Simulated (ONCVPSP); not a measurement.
Transferability test, ONCV potential for Al

- Element: Al
- Generator: ONCVPSP 4.0.1
- Type: optimised norm-conserving Vanderbilt (ONCV)
- Functional: PBE
- Relativity: scalar-relativistic
- Frozen core: [He]
- Valence charge: 11
- Reference configuration: 2s2 2p6 3s2 3p1
- Partial waves: 2s+3s: rc 1.00 bohr, ncon 3, nbas 6, qcut 9.5 1/bohr, 2 projectors; 2p+3p: rc 1.10 bohr, ncon 4, nbas 8, qcut 14 1/bohr, 2 projectors
- Local potential: polynomial inside 0.85 bohr (lpopt 5, dvloc0 0 Ha)
- Core correction: polynomial model core, fcfact 0.35

Energies are relative to the spin-unpolarised reference configuration 2s2 2p6 3s2 3p1; without spin polarisation the order of configurations can differ from experiment. Not all tests gave a result: 1 of 4 tests not solved or not reliable.

| valence configuration | charge | ΔE all-electron (eV) | error AE − PS (meV) |
| --- | --- | --- | --- |
| 2s2 2p6 3s2 3p0 | +1 | 5.761 | +0.3 |
| 2s2 2p6 3s1 3p0 | +2 | 24.987 | -0.5 |
| 2s2 2p6 3s0 3p3 | 0 | 10.451 | -1.2 |

Run time: the ONCVPSP run behind this needed 2.5 s (wall time) on one thread (processor not recorded).
